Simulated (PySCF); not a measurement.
# How methods differ on the ionisation energy of No⁹⁰⁺

No⁹⁰⁺ [Ne] 3s2 (1S) → No⁹¹⁺ [Ne] 3s1 (2S), as a difference of total energies. Calculation: PySCF 2.14, in an even-tempered Gaussian basis (16 s from 37 bohr⁻², ratio 2.5; 13 p from 48 bohr⁻², ratio 2.5; 4 d from 170 bohr⁻², ratio 2.7; 4 f from 260 bohr⁻², ratio 2.7); the spin-free X2C one-electron Hamiltonian (Gaussian nucleus). Correlated levels: outer shells: 1s2 frozen; virtual orbitals above 40 to 60 times the deepest correlated orbital energy dropped. The calculations carry no spin-orbit coupling.

```csv
method,ionisation energy (eV)
UHF,15654.2
MP2 (outer shells),15657.1
SCS-MP2 (outer shells),15657.3
CCSD (outer shells),15657.2
CCSD(T) (outer shells),15657.2
```

Problem. How much does correlation contribute at CCSD(T) (outer shells)?

Solution. 15657.2 − (15654.2) = 3.0 eV, measured against UHF.

Breit and QED terms and the two-electron picture change are absent.

For comparison: 15600 ± 300 eV (theoretical estimate listed by NIST; NIST Atomic Spectra Database, ionization energies).
